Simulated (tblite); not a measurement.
Parent: `[CH3:1][SiH2:2]/[CH:3]=[C:4](/[Cl:5])[CH:6]=[O:7]` with C1–Si2–C3–C4 -75°, C3–C4–C6–O7 2°, C4H7ClOSi.

Computed geometry: GFN2-xTB, gas phase. One conformer each, not checked by frequencies here.

```json
{"coordinate of the parent": "C1–Si2", "value": "1.899 Å"}
{"coordinate of the parent": "Si2–C3", "value": "1.902 Å"}
{"coordinate of the parent": "C3=C4", "value": "1.332 Å"}
{"coordinate of the parent": "C4–Cl5", "value": "1.741 Å"}
{"coordinate of the parent": "C4–C6", "value": "1.456 Å"}
{"coordinate of the parent": "C6=O7", "value": "1.207 Å"}
{"coordinate of the parent": "C1–Si2–C3", "value": "110.7°"}
{"coordinate of the parent": "Si2–C3–C4", "value": "122.2°"}
{"coordinate of the parent": "C3–C4–Cl5", "value": "123.8°"}
{"coordinate of the parent": "C3–C4–C6", "value": "120.7°"}
{"coordinate of the parent": "Cl5–C4–C6", "value": "115.5°"}
{"coordinate of the parent": "C4–C6–O7", "value": "122.3°"}
```

Q: How does the shared frame change in `[CH3:1][SiH2:2]/[CH:3]=[C:4](\[Cl:5])[C:6](=[O:7])[CH:8]1[CH2:9][CH2:10]1` with C1–Si2–C3–C4 71°, C3–C4–C6–O7 -9°, C4–C6–C8–C9 144°, C7H11ClOSi? Atoms pair as C1 = C1, Si2 = Si2, C3 = C3, C4 = C4, Cl5 = Cl5, C6 = C6, O7 = O7 (parent first).

A: 
| parent | relative | value in the relative | change |
| --- | --- | --- | --- |
| C1–Si2 | C1–Si2 | 1.899 Å | 0.000 |
| Si2–C3 | Si2–C3 | 1.889 Å | -0.013 |
| C3=C4 | C3=C4 | 1.333 Å | +0.001 |
| C4–Cl5 | C4–Cl5 | 1.730 Å | -0.011 |
| C4–C6 | C4–C6 | 1.491 Å | +0.035 |
| C6=O7 | C6=O7 | 1.215 Å | +0.008 |
| C1–Si2–C3 | C1–Si2–C3 | 108.3° | -2.4 |
| Si2–C3–C4 | Si2–C3–C4 | 125.2° | +3.0 |
| C3–C4–Cl5 | C3–C4–Cl5 | 119.6° | -4.2 |
| C3–C4–C6 | C3–C4–C6 | 122.2° | +1.5 |
| Cl5–C4–C6 | Cl5–C4–C6 | 118.3° | +2.8 |
| C4–C6–O7 | C4–C6–O7 | 119.2° | -3.1 |

Of the parent's bonds, C4–C6 changes most (+0.035 Å). Bonds of the relative outside the shared frame: C6–C8 1.476, C8–C9 1.516, C9–C10 1.481, C8–C10 1.514 Å. Point group C1 → C1.

Cost: of two timed runs behind this (GFN2-xTB geometry optimisation; inputs of 14 to 21 atoms), the shorter took 0.64 s of wall time and the longer 2.9 s, on one thread of Arm Neoverse N1. The hosts were shared with other jobs.
